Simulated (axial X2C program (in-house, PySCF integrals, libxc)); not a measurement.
# DsI⁺: the levels of the configuration d8 s0

Computed with an in-house all-electron X2C program for linear molecules (integrals from PySCF): two-component X2C with atomic mean-field Coulomb and Gaunt terms, basis Ds dyall-v3z, I dyall-v3z (cores contracted in-house). Orbitals come from Hartree–Fock averaged over the configuration Ds d8 s0; CI then distributes these electrons over the d, s shells of Ds.

R = 2.532 Å (near the minimum of the configuration average).

Active spinors (ω > 0):

```tsv
shell	ω	ε (eV)	character
d	3/2	-17.76	96% Ds d, 4% I p
d	1/2	-17.25	64% Ds d, 24% Ds s, 10% I p
d	1/2	-15.55	72% Ds d, 16% Ds s, 7% I p
d	5/2	-15.52	100% Ds d
d	3/2	-15.16	87% Ds d, 9% I p
s	1/2	-1.21	81% Ds s, 6% I d, 4% Ds d
```

Lowest levels of this model:

```json
{"Ω": "4", "energy (cm⁻¹)": "0", "g∥": "9.85", "configuration": "100% d8"}
{"Ω": "0", "energy (cm⁻¹)": "2384", "g∥": "0.00", "configuration": "100% d8"}
{"Ω": "1", "energy (cm⁻¹)": "3265", "g∥": "2.47", "configuration": "100% d8"}
{"Ω": "3", "energy (cm⁻¹)": "5036", "g∥": "7.15", "configuration": "100% d8"}
{"Ω": "2", "energy (cm⁻¹)": "5410", "g∥": "5.03", "configuration": "100% d8"}
{"Ω": "1", "energy (cm⁻¹)": "6560", "g∥": "2.29", "configuration": "100% d8"}
{"Ω": "0", "energy (cm⁻¹)": "6873", "g∥": "0.00", "configuration": "100% d8"}
{"Ω": "2", "energy (cm⁻¹)": "13730", "g∥": "4.40", "configuration": "100% d8"}
{"Ω": "3", "energy (cm⁻¹)": "16081", "g∥": "6.80", "configuration": "100% d8"}
{"Ω": "0", "energy (cm⁻¹)": "18388", "g∥": "0.00", "configuration": "100% d8"}
{"Ω": "1", "energy (cm⁻¹)": "19204", "g∥": "2.63", "configuration": "100% d8"}
{"Ω": "2", "energy (cm⁻¹)": "19970", "g∥": "4.72", "configuration": "100% d8"}
{"Ω": "0", "energy (cm⁻¹)": "21949", "g∥": "0.00", "configuration": "100% d8"}
{"Ω": "2", "energy (cm⁻¹)": "22325", "g∥": "4.08", "configuration": "100% d8"}
{"Ω": "0", "energy (cm⁻¹)": "23469", "g∥": "0.00", "configuration": "100% d8"}
{"Ω": "1", "energy (cm⁻¹)": "23793", "g∥": "2.91", "configuration": "100% d8"}
```

g∥ is the magnitude of 2⟨Lz + ge Sz⟩ for the +Ω component.

(1) From Ω and g∥ of the lowest level, whose 2⟨Lz + ge Sz⟩ is positive, find ⟨Sz⟩ and ⟨Lz⟩ (ge = 2.0023).

Occupations of the active spinors in the lowest level by ω, shell by shell in order of energy: -5/2: 0.00; -3/2: 0.99 0.01; -1/2: 1.00 1.00 0.00; 1/2: 1.00 1.00 0.00; 3/2: 1.00 1.00; 5/2: 1.00. The leading determinant has weight 0.99 among 24.

This point took 5.8 s on 1 thread of Arm Neoverse V2, on a shared host.

There is no dynamic correlation: spin–orbit spacings and, for f shells, spacings inside one term are the most reliable numbers, splittings between terms come out too wide, and energies between configurations are not reliable, so the lowest level need not be the ground state of the molecule. For d shells the ligand-field splittings (σ, π, δ) and their order can be off by a thousand cm⁻¹ or more. At most 4 roots were kept for each Ω > 0 (twice that for Ω = 0) within 3.2 eV of the lowest, so higher up levels can be missing between those listed; levels with Ω > 0 are doubly degenerate and listed once, Ω = 0 levels singly. Some active spinors are only partly of the character that their shell is named for, so the shell names and counts are nominal. States that fill the shells left empty in the average are placed too high.

Answers

(1) Ω = ⟨Lz⟩ + ⟨Sz⟩ = 4 and ⟨Lz⟩ + ge⟨Sz⟩ = 4.925, so ⟨Sz⟩ = 0.92 and ⟨Lz⟩ = 3.08.
